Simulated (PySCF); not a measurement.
Ga(H)(OH)2(OH2) (GaH₅O₃), SMILES O.[OH][GaH][OH] (of its parts, which are bonded in the computed structure), neutral, multiplicity 1.

Geometry: ωB97X-D3(BJ)/def2-SVP. Other conformers were not sampled.

Two levels are set side by side: PBE/def2-TZVP (PySCF) and HF/def2-TZVP (PySCF). Same geometry, gas phase. Differences are taken from unrounded values.

```tsv
quantity	PBE
orbital gap (eV)	5.88
highest occupied level (eV)	-6.50
lowest empty level (eV)	-0.62
dipole moment (D)	0.86
mean polarisability (bohr³)	43.7
```

### Question
These are the PBE values. What does HF give? (The exact figures need the calculation; the answer reports its results.)

### Answer

| quantity | HF | PBE minus HF |
|---|---|---|
| orbital gap (eV) | 15.04 | -9.16 |
| highest occupied level (eV) | -11.94 | 5.44 |
| lowest empty level (eV) | 3.10 | -3.73 |
| dipole moment (D) | 1.12 | -0.26 |
| mean polarisability (bohr³) | 35.6 | 8.1 |

PBE's occupied levels lie high since its potential decays too fast outside the molecule; exact exchange lowers them and widens the gap. Loosely held outer electrons make PBE densities more polarisable. Differences between two approximate levels are no errors against the true value.

Rough cost on one machine, each run with all the roots and properties that it gave: HF against PBE about 1/3.
